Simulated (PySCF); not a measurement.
Someone meant to run PBE0/6-31G* in PySCF on CH5GaN (SMILES [CH3][Ga+][NH2]), charge +1, singlet, geometry from GFN2-xTB (such geometries of metal compounds can be far from the true shape).

Input for PySCF:
```python
from pyscf import gto, scf, dft

mol = gto.Mole()
mol.atom = '''
    Ga   -0.02078167   -0.04139309    0.01871991
    C    -0.32965711    1.59034736   -1.18372534
    H    -1.18371196    2.14260301   -0.78054048
    H    -0.53325475    1.22375778   -2.19427313
    H     0.58532729    2.19041600   -1.15293618
    N     0.45638313   -1.42157676    1.12474740
    H     0.54897475   -2.36245116    0.73536416
    H     0.01015732   -1.50218645    2.04118885
'''
mol.basis = '6-31g*'
mol.charge = 1
mol.verbose = 4
mol.unit = 'Bohr'
mol.build()

mf = dft.RKS(mol)
mf.xc = 'pbe0'
mf.kernel()
```

Output, abridged:

```
PySCF version 2.14.0

[INPUT] verbose = 4
[INPUT] num. atoms = 8
[INPUT] num. electrons = 48
[INPUT] charge = 1
[INPUT] spin (= nelec alpha-beta = 2S) = 0
[INPUT] symmetry False subgroup None
[INPUT] Mole.unit = Bohr
[INPUT] Symbol           X                Y                Z      unit          X                Y                Z       unit  Magmom
[INPUT]  1 Ga    -0.010997186169  -0.021904279918   0.009906149762 AA   -0.020781670000  -0.041393090000   0.018719910000 Bohr   0.0
[INPUT]  2 C     -0.174447030030   0.841575580359  -0.626400473917 AA   -0.329657110000   1.590347360000  -1.183725340000 Bohr   0.0
[INPUT]  3 H     -0.626393393525   1.133816684941  -0.413044234217 AA   -1.183711960000   2.142603010000  -0.780540480000 Bohr   0.0
[INPUT]  4 H     -0.282186261315   0.647584728862  -1.161159334930 AA   -0.533254750000   1.223757780000  -2.194273130000 Bohr   0.0
[INPUT]  5 H      0.309741862798   1.159118229635  -0.610107552101 AA    0.585327290000   2.190416000000  -1.152936180000 Bohr   0.0
[INPUT]  6 N      0.241507551844  -0.752266024965   0.595190692122 AA    0.456383130000  -1.421576760000   1.124747400000 Bohr   0.0
[INPUT]  7 H      0.290504927071  -1.250155315784   0.389137955199 AA    0.548974750000  -2.362451160000   0.735364160000 Bohr   0.0
[INPUT]  8 H      0.005375022268  -0.794922835893   1.080150622604 AA    0.010157320000  -1.502186450000   2.041188850000 Bohr   0.0

nuclear repulsion = 321.816468587323
number of shells = 34
number of NR pGTOs = 169
number of NR cGTOs = 70
basis = 6-31g*
ecp = {}

******** <class 'pyscf.dft.rks.RKS'> ********
method = RKS
initial guess = minao
damping factor = 0
level_shift factor = 0
DIIS = <class 'pyscf.scf.diis.CDIIS'>
diis_start_cycle = 1
diis_space = 8
diis_damp = 0
SCF conv_tol = 1e-09
SCF conv_tol_grad = None
SCF max_cycles = 50
direct_scf = True
direct_scf_tol = 1e-13
XC library pyscf.dft.libxc version 7.1.2
    S. Lehtola, C. Steigemann, M. J. T. Oliveira, and M. A. L. Marques,  SoftwareX 7, 1–5 (2018)
XC functionals = pbe0
    C. Adamo and V. Barone,  J. Chem. Phys. 110, 6158 (1999)
    M. Ernzerhof and G. E. Scuseria,  J. Chem. Phys. 110, 5029 (1999)
radial grids:
    Treutler-Ahlrichs [JCP 102, 346 (1995); DOI:10.1063/1.469408] (M4) radial grids

becke partition: Becke, JCP 88, 2547 (1988); DOI:10.1063/1.454033
pruning grids: <function nwchem_prune>
grids dens level: 3
symmetrized grids: False
atomic radii adjust function: <function treutler_atomic_radii_adjust>
small_rho_cutoff = 0
Set gradient conv threshold to 3.16228e-05
Initial guess from minao.
tot grids = 97968
init E= -2023.40831468363
  HOMO = -0.517745337863508  LUMO = -0.0615463543964268  gap/eV = 12.41381
cycle= 1 E= -2013.61652743431  delta_E= 9.79  |g|= 1.63  |ddm|= 9.45
  HOMO = -0.338586608247235  LUMO = -0.174379383546467  gap/eV = 4.46831
cycle= 2 E= -2013.75864963449  delta_E= -0.142  |g|= 1.43  |ddm|= 7.81
  HOMO = -0.493841995659914  LUMO = -0.203360824608294  gap/eV = 7.90440
cycle= 3 E= -2014.03865833218  delta_E= -0.28  |g|= 0.164  |ddm|= 2.67
  HOMO = -0.514600278374216  LUMO = -0.204813810220378  gap/eV = 8.42972
cycle= 4 E= -2014.04075292367  delta_E= -0.00209  |g|= 0.0552  |ddm|= 0.297
  HOMO = -0.504348177313728  LUMO = -0.200874699005449  gap/eV = 8.25793
cycle= 5 E= -2014.04109958676  delta_E= -0.000347  |g|= 0.0125  |ddm|= 0.101
  HOMO = -0.504559348471748  LUMO = -0.201103170408725  gap/eV = 8.25746
cycle= 6 E= -2014.04112218622  delta_E= -2.26e-05  |g|= 0.00189  |ddm|= 0.0172
  HOMO = -0.504833747258236  LUMO = -0.20120702078597  gap/eV = 8.26210
cycle= 7 E= -2014.04112279228  delta_E= -6.06e-07  |g|= 0.000331  |ddm|= 0.00393
  HOMO = -0.504858632637834  LUMO = -0.20120821686176  gap/eV = 8.26275
cycle= 8 E= -2014.04112281039  delta_E= -1.81e-08  |g|= 3.15e-05  |ddm|= 0.000559
  HOMO = -0.504858007576553  LUMO = -0.201207596156752  gap/eV = 8.26275
cycle= 9 E= -2014.04112281059  delta_E= -2e-10  |g|= 6.57e-06  |ddm|= 7.07e-05
  HOMO = -0.504857906811769  LUMO = -0.201207853557278  gap/eV = 8.26274
Extra cycle  E= -2014.04112281061  delta_E= -1.96e-11  |g|= 3.63e-06  |ddm|= 2.21e-05
converged SCF energy = -2014.04112281061
```

Problem. Why isn't this the intended calculation, and what should change?

Solution. unit='Bohr' was typed over coordinates in ångström. The run ends without an error, but with the wrong result: -2014.04112 Eh against -2019.81131 Eh for the correct input (5.77 Eh). Signs: nuclear repulsion 321.82 Eh in place of 170.30 Eh. Mend: drop the unit.
```diff
 mol.charge = 1
-mol.unit = 'Bohr'
 mol.build()
```
